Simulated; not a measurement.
One change: `FBOCF` becomes `FBSCF`.

PBE0-D4/def2-TZVP geometries, multiplicity 1. Each molecule was computed in one conformer, which needn't be the lowest.

```tsv
property	`FBOCF`
HOMO energy (PBE/def2-TZVPP) / eV	-7.98
zero-point energy (PBE0-D4/def2-TZVP) / kJ/mol	136.1
ideal-gas entropy at 298 K and 1 bar (rigid rotor, harmonic PBE0-D4/def2-TZVP) / J/(mol·K)	311
HOMO–LUMO gap (ωB97M-V/def2-TZVPP) / eV	13.91
HOMO–LUMO gap (PBE0/def2-TZVPP) / eV	9.63
HOMO–LUMO gap (B3LYP/def2-TZVPP) / eV	9.12
```

**Question.** Give the same properties after the change, and the shifts. (Best estimate.)

**Answer.** Computed: 
```
                                                                                  property  `FBSCF`  shift
                                                         HOMO energy (PBE/def2-TZVPP) / eV    -7.13   0.85
                                            zero-point energy (PBE0-D4/def2-TZVP) / kJ/mol    126.1  -10.0
ideal-gas entropy at 298 K and 1 bar (rigid rotor, harmonic PBE0-D4/def2-TZVP) / J/(mol·K)      326     15
                                                   HOMO–LUMO gap (ωB97M-V/def2-TZVPP) / eV    11.68  -2.23
                                                      HOMO–LUMO gap (PBE0/def2-TZVPP) / eV     7.50  -2.13
                                                     HOMO–LUMO gap (B3LYP/def2-TZVPP) / eV     7.03  -2.09
```

With PBE0 the HOMO rises by 1.32 eV and the LUMO falls by 0.80 eV, so the gap narrows by about 2.12 eV. PBE moves the HOMO by 0.85 eV and ωB97M-V by 1.57 eV. Modes under 60 cm⁻¹, often nearly free rotors, make the harmonic entropy too high.

B3LYP here is the variant with VWN-RPA as its local correlation; programs differ in this.

Positive LUMOs are unbound, so they and the gaps depend on the basis.

Wall times of runs on species here (8 atoms): PBE0-D4/def2-TZVPP single point (2 runs), 3.8 to 4.8 s each; B97M-V/def2-TZVPP single point (2 runs), 13 to 17 s each; wB97M-V/def2-TZVPP single point (2 runs), 15 to 18 s each; PBE0-D4/def2-TZVP relaxation (2 runs), 39 to 43 s each; PBE0-D4/def2-TZVP vibrational analysis (2 runs), 2.3 to 2.9 min each. They ran on 2 threads of Arm Neoverse N1 or Arm Neoverse V1. The hosts were shared, so the times are rough. The program was a development build.
